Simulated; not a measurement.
Relaxed structures of C2SSe, singlet (PBE0-D4/def2-TZVP; forces vanish, vibrations not checked; lower isomers may exist, and structures with a doubtful reference or unclear bonds are left out; Å). Computed with an electronic-structure code (basis: def2-TZVPP); correlated methods freeze the cores. Filled d shells of the heavier atoms are correlated. The def2 sets are not built for correlating such inner shells, so the correlated values are less sure here.

Q: Rank them by CCSD(T) energy, lowest first, and give each one's height above the lowest. Links in brackets join atoms within 1.22 times the sum of their covalent radii (1.1 for two metals). (Judge from chemistry; the value comes from the calculation.)
A.
C₂SSe ([S][C][C][Se])
```
4
angstrom
S 1.3919 -0.9659 1.4624
C 0.4179 -0.2899 0.4389
C -0.3733 0.2592 -0.3925
Se -1.4365 0.9965 -1.5089
```
B.
C₂SSe ([C]1[C]2[Se][S]12)
```
4
angstrom
S 0.1936 1.7452 0.1440
C 0.4688 -0.1245 0.4859
C -0.4161 -0.0156 -0.4276
Se -1.3563 1.1758 -1.4322
```
C.
C₂SSe ([C]1[C]2[S][Se]12)
```
4
angstrom
S 1.5773 -1.0431 1.4643
C 0.5901 -0.3267 0.3100
C -0.5119 0.2220 -0.0382
Se -0.5091 -0.3283 2.0188
```

A: Computed: A (0.0 kJ/mol), C (190.3 kJ/mol), B (225.0 kJ/mol). Heights count from the lowest.

No T1 diagnostic of these runs exceeds 0.018. The restricted Hartree–Fock reference is unstable towards an unrestricted one at one or more of these structures.

For scale, one of the runs: CCSD(T)/def2-TZVPP, 152 basis functions, launched by `dft run in.yaml --threads 2 --pin off --events-out ev --progress --plain --max-ram 4352MiB`. Time: 76 s of wall clock on 2 CPU threads of an Arm Neoverse V2; the host was shared. Peak host memory: 1 GiB.
